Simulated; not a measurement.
Os, 76 electrons, occupied as [Xe] 4f14 5d6 6s2.

All-electron calculation, scalar-relativistic Kohn-Sham, PBEsol, spin-unpolarised, spherical densities, point nucleus. Program: a radial shooting solver on a logarithmic mesh with Libxc functionals.

Energy parts (hartree):
| part | energy |
|---|---|
| total | -17248.9090 |
| kinetic | 19121.3493 |
| electron-nucleus | -42758.6827 |
| Hartree | 6721.6371 |
| exchange-correlation | -333.2126 |

Orbitals (lengths in bohr, moments of r in powers of bohr):
orbital  occ.  eigenvalue (hartree)      <r^2>
1s          2             -2714.088  0.0004334
2s          2             -472.6929   0.006643
2p          6             -411.6049   0.005534
3s          2             -109.9948    0.04301
3p          6             -92.06208    0.04390
3d         10             -72.03268    0.03638
4s          2             -23.20045     0.2106
4p          6             -17.31902     0.2402
4d         10             -10.02151     0.2769
5s          2              -3.36619      1.135
4f         14              -1.91177     0.3823
5p          6              -1.86913      1.550
5d          6              -0.23100      3.995
6s          2              -0.22740      10.07

The highest occupied level is 6s at -6.188 eV. The density falls to 0.001 e/bohr^3 at r = 4.59 bohr. Summed over all electrons, <r^2> = 66.41 bohr^2, which gives a Langevin (diamagnetic) susceptibility term of -52.6 x 10^-6 cm^3/mol.

Run time: the run behind this took 0.18 s on one thread (processor not recorded).
